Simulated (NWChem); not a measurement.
System: C2H6InN; SMILES of its parts CC#N.[InH3]

NWChem printed, in part:

```
             Northwest Computational Chemistry Package (NWChem) 7.3.0
             --------------------------------------------------------

 C1  symmetry detected

                             Geometry "geometry" -> ""
                             -------------------------

 Output coordinates in angstroms (scale by  1.889725989 to convert to a.u.)

  No.       Tag          Charge          X              Y              Z
 ---- ---------------- ---------- -------------- -------------- --------------
    1 In                  49.0000    -0.00221972     1.14243298     0.00021596
    2 H                    1.0000    -1.21546953     1.28136880    -1.23829896
    3 H                    1.0000    -0.47147501     1.29228298     1.66839542
    4 H                    1.0000     1.66905721     1.36185689    -0.42936753
    5 C                    6.0000    -0.01891641    -3.89509044     0.00124785
    6 C                    6.0000     0.01240661    -2.44659680    -0.00022333
    7 N                    7.0000     0.03536180    -1.29388349    -0.00306778
    8 H                    1.0000    -0.58029152    -4.25702313    -0.87189049
    9 H                    1.0000    -0.50676790    -4.25814830     0.91695344
   10 H                    1.0000     1.00523907    -4.29224549    -0.04104639

 Effective nuclear repulsion energy (a.u.)     275.0811201142

 Summary of "ao basis" -> "ao basis" (spherical)
 ------------------------------------------------------------------------------
       Tag                 Description            Shells   Functions and Types
 ---------------- ------------------------------  ------  ---------------------
 In                         def2-svp                10       26   4s4p2d
 H                          def2-svp                 3        5   2s1p
 C                          def2-svp                 6       14   3s2p1d
 N                          def2-svp                 6       14   3s2p1d

            General Information
            -------------------
          SCF calculation type: DFT
          Wavefunction type:  closed shell.
          No. of atoms     :    10
          No. of electrons :    46
           Alpha electrons :    23
            Beta electrons :    23
          Charge           :     0
          Spin multiplicity:     1
          Use of symmetry is: off; symmetry adaption is: off
          Maximum number of iterations: 150
          AO basis - number of functions:    98
                     number of shells:    46
          Convergence on energy requested:  1.00D-06
          Convergence on density requested:  1.00D-05
          Convergence on gradient requested:  5.00D-04

              XC Information
              --------------
                    Becke 1988 Exchange Functional  1.000
                Perdew 1981 Correlation Functional  1.000 local
                Perdew 1986 Correlation Functional  1.000 non-local

             Grid Information
             ----------------
          Grid used for XC integration:  medium
          Radial quadrature: Mura-Knowles
          Angular quadrature: Lebedev.
          Tag              B.-S. Rad. Rad. Pts. Rad. Cut. Ang. Pts.
          ---              ---------- --------- --------- ---------
          In                  1.55      123          13.0       590
          H                   0.35       45          15.0       434
          C                   0.70       49          14.0       434
          N                   0.65       49           9.0       434
          Grid pruning is: on
          Number of quadrature shells:   540
          Spatial weights used:  Erf1

      Superposition of Atomic Density Guess
      -------------------------------------

 Sum of atomic energies:        -350.53977860

      Non-variational initial energy
      ------------------------------

 Total energy =    -323.344853
 1-e energy   =    -822.854741
 2-e energy   =     343.037118
 HOMO         =      -0.325363
 LUMO         =       0.032218

     ---------------------------------------------
      Total Density - Mulliken Population Analysis
     ---------------------------------------------

    Atom       Charge   Shell Charges
 -----------   ------   -------------------------------------------------------
    1 In  21    20.48   2.60 -0.60  0.80  0.39  3.22  2.77  0.87  0.38  9.69  0.35
    2 H    1     1.23   0.69  0.54  0.01
    3 H    1     1.23   0.69  0.54  0.01
    4 H    1     1.23   0.69  0.54  0.01
    5 C    6     6.09   1.99  0.94  0.09  2.01  1.04  0.02
    6 C    6     5.68   1.99  0.98  0.27  1.61  0.77  0.06
    7 N    7     7.49   1.99  1.10  0.51  2.41  1.46  0.03
    8 H    1     0.86   0.64  0.19  0.02
    9 H    1     0.86   0.64  0.19  0.02
   10 H    1     0.86   0.64  0.19  0.02

   convergence    iter        energy       DeltaE   RMS-Dens  Diis-err
 ---------------- ----- ----------------- --------- --------- ---------
 d= 0,ls=0.0,diis     1   -324.5819804155 -4.81D+02  1.56D-02  6.03D-01
 d= 0,ls=0.0,diis     2   -324.1325618067  4.49D-01  1.11D-02  4.44D+00
 d= 0,ls=0.0,diis     3   -324.6639738294 -5.31D-01  2.20D-03  6.17D-02
 d= 0,ls=0.0,diis     4   -324.6696681771 -5.69D-03  9.22D-04  9.38D-03
 d= 0,ls=0.0,diis     5   -324.6710082048 -1.34D-03  1.91D-04  6.08D-04
  Resetting Diis
 d= 0,ls=0.0,diis     6   -324.6710920796 -8.39D-05  3.72D-05  1.31D-05
 d= 0,ls=0.0,diis     7   -324.6710938107 -1.73D-06  2.07D-05  1.75D-06
 d= 0,ls=0.0,diis     8   -324.6710935192  2.91D-07  1.32D-05  4.37D-06
 d= 0,ls=0.0,diis     9   -324.6710939441 -4.25D-07  4.32D-06  7.47D-07

         Total DFT energy =     -324.671093944118
      One electron energy =     -825.688339662775
           Coulomb energy =      381.187547259154
    Exchange-Corr. energy =      -36.643071906766
 Nuclear repulsion energy =      156.472770366269

 Numeric. integr. density =       46.000050125317

                       DFT Final Molecular Orbital Analysis
                       ------------------------------------

 Vector   21  Occ=2.000000D+00  E=-3.211387D-01
              MO Center=  5.1D-03,  8.3D-01, -1.0D-03, r^2= 3.4D+00
   Bfn.  Coefficient  Atom+Function         Bfn.  Coefficient  Atom+Function
  ----- ------------  ---------------      ----- ------------  ---------------
     3      0.553680   1 In s                 1     -0.336919   1 In s
    74      0.260047   7 N  py               72     -0.224124   7 N  s
    71     -0.192588   7 N  s                37      0.168682   4 H  s
    27      0.167229   2 H  s                32      0.167283   3 H  s
    21     -0.134824   1 In d  2             60      0.125611   6 C  py

 Vector   22  Occ=2.000000D+00  E=-2.211047D-01
              MO Center= -5.4D-01,  1.2D+00,  2.4D-01, r^2= 3.3D+00
   Bfn.  Coefficient  Atom+Function         Bfn.  Coefficient  Atom+Function
  ----- ------------  ---------------      ----- ------------  ---------------
    32      0.326881   3 H  s                13      0.322167   1 In pz
    27     -0.295970   2 H  s                33      0.231877   3 H  s
    28     -0.209987   2 H  s                20     -0.129647   1 In d  1
    16      0.121072   1 In pz               10     -0.112939   1 In pz
     7     -0.104648   1 In pz               19     -0.074440   1 In d  0

 Vector   23  Occ=2.000000D+00  E=-2.208656D-01
              MO Center=  5.3D-01,  1.2D+00, -2.4D-01, r^2= 3.3D+00
   Bfn.  Coefficient  Atom+Function         Bfn.  Coefficient  Atom+Function
  ----- ------------  ---------------      ----- ------------  ---------------
    37      0.359349   4 H  s                11      0.322167   1 In px
    38      0.254755   4 H  s                27     -0.206877   2 H  s
    32     -0.153421   3 H  s                28     -0.146918   2 H  s
    14      0.121343   1 In px                8     -0.112889   1 In px
    19      0.112132   1 In d  0             33     -0.108904   3 H  s

 Vector   24  Occ=0.000000D+00  E=-5.223695D-02
              MO Center=  8.3D-02, -2.3D+00,  2.5D-02, r^2= 2.7D+00
   Bfn.  Coefficient  Atom+Function         Bfn.  Coefficient  Atom+Function
  ----- ------------  ---------------      ----- ------------  ---------------
    62      0.497418   6 C  px               59      0.473405   6 C  px
    76     -0.471949   7 N  px               95     -0.455297  10 H  s
    73      0.413806   7 N  px               90      0.324802   9 H  s
    48      0.218635   5 C  px               94     -0.211486  10 H  s
    89      0.148381   9 H  s                85      0.141296   8 H  s

 Vector   25  Occ=0.000000D+00  E=-5.210887D-02
              MO Center= -5.7D-02, -2.3D+00, -2.6D-02, r^2= 2.7D+00
   Bfn.  Coefficient  Atom+Function         Bfn.  Coefficient  Atom+Function
  ----- ------------  ---------------      ----- ------------  ---------------
    64      0.498174   6 C  pz               61      0.473472   6 C  pz
    78     -0.472484   7 N  pz               85      0.452940   8 H  s
    75      0.414339   7 N  pz               90     -0.342868   9 H  s
    50      0.219028   5 C  pz               84      0.207952   8 H  s
    89     -0.158922   9 H  s                62      0.136352   6 C  px

 Vector   26  Occ=0.000000D+00  E=-1.660049D-02
              MO Center= -6.6D-03,  7.1D-01,  7.7D-04, r^2= 8.1D+00
   Bfn.  Coefficient  Atom+Function         Bfn.  Coefficient  Atom+Function
  ----- ------------  ---------------      ----- ------------  ---------------
    44      0.914155   5 C  s                15      0.713357   1 In py
    12      0.450569   1 In py               58     -0.409147   6 C  s
    72      0.383070   7 N  s                95     -0.339084  10 H  s
    85     -0.315137   8 H  s                90     -0.316276   9 H  s
    71      0.193883   7 N  s                43      0.161201   5 C  s

     ---------------------------------------------
      Total Density - Mulliken Population Analysis
     ---------------------------------------------

[...]
```

Level: BP86/def2-SVP with def2 effective core potentials on In. Geometry: optimised at PBE0/def2-SVP. No frequency run checked for a minimum. def2 effective core potentials on In; no spin-orbit coupling.

Q: Reconstruct the input file.

A: One answer among several that fit: the input that was run:
```
start job
memory heap 200 mb stack 900 mb global 1100 mb
geometry units angstroms noautoz
  In     1.115069     0.072538     0.476378
  H      1.436764    -1.630925     0.335227
  H      1.729892     1.155680    -0.737819
  H      0.648701     0.716360     2.023585
  C     -3.499883    -0.233845    -1.519936
  C     -2.182434    -0.131173    -0.925879
  N     -1.133627    -0.051974    -0.453635
  H     -3.798224    -1.289862    -1.585728
  H     -3.489986     0.199644    -2.530043
  H     -4.231944     0.307971    -0.904357
end
basis spherical
  * library def2-svp
end
ecp
  In library def2-ecp
end
dft
  xc becke88 perdew86
  iterations 150
  mulliken
end
task dft energy
```
